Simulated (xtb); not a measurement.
xtb input (GFN2-xTB):

```bash
xtb mol.xyz --gfn 2 --ohess tight --chrg -1 --uhf 0
```
mol.xyz:
```
11

C     -1.65837278     0.26115503    -0.37197611
C     -0.23421027     0.22470523    -0.20118435
C      0.49927472    -0.64083377     0.57659671
C      1.88919873    -0.39644426     0.48155774
C      2.18963332     0.62067934    -0.37428552
S      0.75923153     1.22529907    -1.07989266
H     -2.02479012     1.27610873    -0.10529904
H     -2.17370180    -0.44135183     0.25835574
H     -1.97590911     0.06811321    -1.39988410
H      0.09817907    -1.32184624     1.27622509
H      2.66050822    -0.96844277     1.05074737
```

Output:

```
           -------------------------------------------------
          |                Calculation Setup                |
           -------------------------------------------------

           -------------------------------------------------
          |                 G F N 2 - x T B                 |
           -------------------------------------------------

        Reference                      10.1021/acs.jctc.8b01176
      * Hamiltonian:
        H0-scaling (s, p, d)           1.850000    2.230000    2.230000
        zeta-weighting                 0.500000
      * Dispersion:
        s8                             2.700000
        a1                             0.520000
        a2                             5.000000
        s9                             5.000000
      * Repulsion:
        kExp                           1.500000    1.000000
        rExp                           1.000000
      * Coulomb:
        alpha                          2.000000
        third order                    shell-resolved
        anisotropic                    true
        a3                             3.000000
        a5                             4.000000
        cn-shift                       1.200000
        cn-exp                         4.000000
        max-rad                        5.000000

          ...................................................
          :                      SETUP                      :
          :.................................................:
          :  # basis functions                  35          :
          :  # atomic orbitals                  34          :
          :  # shells                           18          :
          :  # electrons                        32          :
          :  max. iterations                   250          :
          :  Hamiltonian                  GFN2-xTB          :
          :  restarted?                      false          :
          :  GBSA solvation                  false          :
          :  PC potential                    false          :
          :  electronic temp.          300.0000000     K    :
          :  accuracy                    1.0000000          :
          :  -> integral cutoff          0.2500000E+02      :
          :  -> integral neglect         0.1000000E-07      :
          :  -> SCF convergence          0.1000000E-05 Eh   :
          :  -> wf. convergence          0.1000000E-03 e    :
          :  Broyden damping             0.4000000          :
          :  net charge                         -1          :
          :  unpaired electrons                  0          :
          ...................................................

 iter      E             dE          RMSdq      gap      omega  full diag
   1    -16.7603376 -0.167603E+02  0.455E+00    3.25       0.0  T
   2    -16.8005026 -0.401650E-01  0.377E+00    1.79       1.0  T
   3    -16.8452110 -0.447084E-01  0.162E+00    2.72       1.0  T
   4    -16.8480513 -0.284034E-02  0.852E-01    2.47       1.0  T
   5    -16.8496528 -0.160153E-02  0.245E-01    2.57       1.0  T
   6    -16.8499247 -0.271901E-03  0.130E-01    2.60       1.0  T
[...]
     1   6 C        9   1 H                                       1.0948405
     3   6 C       10   1 H                                       1.0888311 (min)
     4   6 C       11   1 H                                       1.0907981

 * 3 distinct bonds (by element types)

   Z      Z             #   av. dist./Å        max./Å        min./Å
   1 H    6 C           5     1.0923711     1.0948405     1.0888311
   6 C    6 C           3     1.3859134     1.4199703     1.3584783
   6 C   16 S           1     1.7481718     1.7481718     1.7481718

           -------------------------------------------------
          |               Frequency Printout                |
           -------------------------------------------------
 projected vibrational frequencies (cm⁻¹)
eigval :       -0.00    -0.00    -0.00    -0.00     0.00     0.00
eigval :       77.78   209.07   280.88   398.33   484.16   516.11
eigval :      626.63   681.88   774.58   778.29   826.73   985.18
eigval :     1031.35  1055.28  1152.47  1175.97  1281.70  1387.65
eigval :     1400.43  1492.62  1509.30  1583.89  2911.38  2921.12
eigval :     2937.74  2945.23  2962.72
 reduced masses (amu)
   1: 12.79   2: 18.57   3: 18.66   4: 10.27   5: 21.92   6: 15.59   7:  1.86   8: 10.87
   9: 13.02  10: 13.72  11: 19.21  12: 10.03  13: 14.34  14: 18.72  15:  2.78  16: 11.51
  17:  3.67  18:  5.57  19:  3.89  20:  4.05  21:  9.53  22:  4.78  23:  8.62  24:  8.06
  25:  6.15  26:  1.60  27:  1.95  28: 11.07  29:  1.92  30:  1.75  31:  1.68  32:  1.84
  33:  1.49
 IR intensities (km·mol⁻¹)
   1:  3.92   2:  8.20   3:  9.95   4:  1.77   5: 10.69   6:  6.98   7:  0.02   8:  0.85
   9:  0.10  10:  2.72  11:  0.15  12:  0.56  13: 24.37  14:  3.86  15:  0.06  16: 17.07
  17:  0.05  18:  3.36  19:  2.08  20:  1.36  21: 13.25  22: 19.55  23: 20.30  24:  9.87
  25:  0.92  26:  0.02  27:  0.06  28: 13.14  29: 79.93  30:184.38  31: 92.54  32:307.53
  33:159.51
 Raman intensities (Ä⁴*amu⁻¹)
   1:  0.00   2:  0.00   3:  0.00   4:  0.00   5:  0.00   6:  0.00   7:  0.00   8:  0.00
   9:  0.00  10:  0.00  11:  0.00  12:  0.00  13:  0.00  14:  0.00  15:  0.00  16:  0.00
  17:  0.00  18:  0.00  19:  0.00  20:  0.00  21:  0.00  22:  0.00  23:  0.00  24:  0.00
  25:  0.00  26:  0.00  27:  0.00  28:  0.00  29:  0.00  30:  0.00  31:  0.00  32:  0.00
  33:  0.00
 output can be read by thermo (or use thermo option).
 writing <g98.out> molden fake output.
 recommended (thermochemical) frequency scaling factor: 1.0
           -------------------------------------------------
          |             Thermodynamic Functions             |
           -------------------------------------------------
Molecule has the following symmetry elements: (sigma)
It seems to be the Cs point group
Note: The following floating-point exceptions are signalling: IEEE_UNDERFLOW_FLAG IEEE_DENORMAL
normal termination of xtb

cs  symmetry found (for desy threshold:  0.10E+00) used in thermo

          ...................................................
          :                      SETUP                      :
          :.................................................:
          :  # frequencies                          27      :
          :  # imaginary freq.                       0      :
          :  linear?                             false      :
          :  only rotor calc.                    false      :
          :  symmetry                               cs      :
          :  rotational number                       1      :
          :  scaling factor                  1.0000000      :
          :  rotor cutoff                   50.0000000 cm⁻¹ :
          :  imag. cutoff                  -20.0000000 cm⁻¹ :
          :.................................................:

    mode    ω/cm⁻¹     T·S(HO)/kcal·mol⁻¹    T·S(FR)/kcal·mol⁻¹   T·S(vib)
   ------------------------------------------------------------------------
       1     77.78    -1.17650 ( 85.42%)    -0.92525 ( 14.58%)    -1.13986
       2    209.07    -0.61173 ( 99.67%)    -0.63259 (  0.33%)    -0.61180
       3    280.88    -0.45567 ( 99.90%)    -0.54516 (  0.10%)    -0.45576
   ------------------------------------------------------------------------

   temp. (K)  partition function   enthalpy   heat capacity  entropy
                                   cal/mol     cal/K/mol   cal/K/mol   J/K/mol
 298.15  VIB   11.6                 2019.077     15.254     11.517
         ROT  0.148E+06              888.752      2.981     26.636
         INT  0.171E+07             2907.829     18.235     38.153
         TR   0.927E+27             1481.254      4.968     39.614
         TOT                        4389.0834    23.2033    77.7673   325.3782

       T/K    H(0)-H(T)+PV         H(T)/Eh          T*S/Eh         G(T)/Eh
   ------------------------------------------------------------------------
    298.15    0.699445E-02    0.853372E-01    0.369497E-01    0.483874E-01
   ------------------------------------------------------------------------

         :::::::::::::::::::::::::::::::::::::::::::::::::::::
         ::                  THERMODYNAMIC                  ::
         :::::::::::::::::::::::::::::::::::::::::::::::::::::
         :: total free energy         -16.562376425307 Eh   ::
         ::.................................................::
         :: total energy              -16.610763871651 Eh   ::
         :: zero point energy           0.078342728292 Eh   ::
         :: G(RRHO) w/o ZPVE           -0.029955281948 Eh   ::
         :: G(RRHO) contrib.            0.048387446344 Eh   ::
         :::::::::::::::::::::::::::::::::::::::::::::::::::::

optimized geometry written to: xtbopt.xyz

           -------------------------------------------------
          | TOTAL ENERGY              -16.610763871651 Eh   |
          | TOTAL ENTHALPY            -16.525426693753 Eh   |
          | TOTAL FREE ENERGY         -16.562376425307 Eh   |
          | GRADIENT NORM               0.000241476684 Eh/α |
          | HOMO-LUMO GAP               2.925287425933 eV   |
           -------------------------------------------------

------------------------------------------------------------------------
------------------------------------------------------------------------
 total:
 SCF:
 ANC optimizer:
 analytical hessian:
```

It need not be the lowest isomer of its formula. Whether it binds its extra electron was not tested at this geometry.
